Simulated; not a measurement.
Correlation energies from several functionals, in hartree. Species: Li [He] 2s1; Hf54+ [Ar]; Cu+ [Ar] 3d10; Ac2+ [Rn] 7s1. Calculated with a radial shooting solver on a logarithmic mesh with Libxc functionals: non-relativistic Kohn-Sham, LDA (Slater exchange, Perdew-Wang correlation), spin-polarised, spherical densities, point nucleus. Every spin shell is full or empty, so the densities are truly spherical. Functionals are evaluated on that one density, not self-consistently.

functional         Li     Hf54+      Cu+     Ac2+
PW92         -0.15016   -2.3321  -2.5134  -9.2126
Wigner       -0.10415   -1.0025  -1.4921  -4.6898
Chachiyo     -0.14699   -2.3185  -2.4744  -9.1164
PBEsol      -0.064210   -1.0598  -1.5183  -6.0815
LYP         -0.053743  -0.95112  -1.3502  -4.7579
revTPSS     -0.052013  -0.91355  -1.3494  -5.4764
SCAN        -0.045990  -0.90620  -1.3411  -5.4782
B95         -0.053623   -1.4239  -1.5846  -6.7952
Tao-Mo      -0.034351  -0.85012  -1.2629  -5.3202

Run times: 4 timed runs behind this needed 0.12 to 0.44 s of wall time each, on one thread (processor not recorded).
